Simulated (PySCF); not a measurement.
cadmium atom (Cd), singlet (core potentials on Cd).

PySCF was given this input:
```python
from pyscf import gto, scf, dft, solvent

mol = gto.M(
    atom='''
Cd    0.00000000    0.00000000    0.00000000
''',
    basis='def2-tzvp',
    ecp={'Cd': 'def2-tzvp'},
    verbose=3,
)

mf = dft.RKS(mol)
mf.xc = 'pbe'
mf = mf.PCM()
mf.with_solvent.method = 'IEF-PCM'
mf.with_solvent.eps = 7.4257
mf.with_solvent.lebedev_order = 11
mf.kernel()
```

**Question.** Predict the number of basis functions from PBE/def2-TZVP, IEF-PCM(tetrahydrofuran) in PySCF.

**Answer.** 40

**Question.** Give the HOMO energy at the level PBE/def2-TZVP, IEF-PCM(tetrahydrofuran).

**Answer.** -5.12 eV
